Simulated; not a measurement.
All-electron atom: Fl I in [Rn] 5f14 6d10 7s2 7p2 (a chosen configuration; the ground configuration is not known). Method: scalar-relativistic Kohn-Sham, LDA (Slater exchange, Perdew-Wang correlation), spin-polarised, spherical densities, finite nucleus; open shells are filled with parallel spins first (spin-orbit coupling, left out, can overturn this in heavy ions); Fermi nuclear charge, rms radius 6.1 fm (estimated from 0.836 A^(1/3) + 0.57 fm); computed with a radial shooting solver on a logarithmic mesh with Libxc functionals.

Normalised radial functions P(r) = r R(r), r in bohr:

```
   r/bohr * 7s down, o 7p up, + 7p down (the largest magnitude, 0.797, reaches the edge; | marks zero, & curves that meet)
 0.002621                             &  *
 0.003638                             &  *
 0.005051                             |&*
 0.006956                             |&
 0.009656                             *&
   0.0134                           * | &
  0.01846                          *  | &
  0.02562                         *   | &
  0.03557                           * |&
  0.04899                            &| *
    0.068                          &  |    *
  0.09365                          &  |   *
     0.13                          *  |&
   0.1805                      *      |   &
   0.2485                             |*&
    0.345                         &   |         *
   0.4789                         &   |*
   0.6595                *            |   &
   0.9156                     *       |        &
    1.271                             | &           *
     1.75                  &          |                          *
     2.43          &                  |                      *
    3.346          &                  |           *
    4.645                &            |   *
    6.448                      +o     |*
     8.88                           & *
    12.33                            +&
```

7s down: eigenvalue -15.303 eV, 6 radial nodes at r = 0.00966, 0.0430, 0.112, 0.242, 0.489, 1.04 bohr, <r> = 2.15 bohr, 90 % of the charge inside 3.12 bohr. 7p up: eigenvalue -3.784 eV, 5 radial nodes at r = 0.0442, 0.125, 0.277, 0.579, 1.33 bohr, <r> = 3.53 bohr, 90 % of the charge inside 5.35 bohr. 7p down (empty): eigenvalue -2.849 eV, 5 radial nodes at r = 0.0442, 0.125, 0.277, 0.579, 1.32 bohr, <r> = 3.62 bohr, 90 % of the charge inside 5.59 bohr.

The calculation behind this took 0.5 s of wall time on one thread of Arm Neoverse N1. The host was shared, so the time is rough.
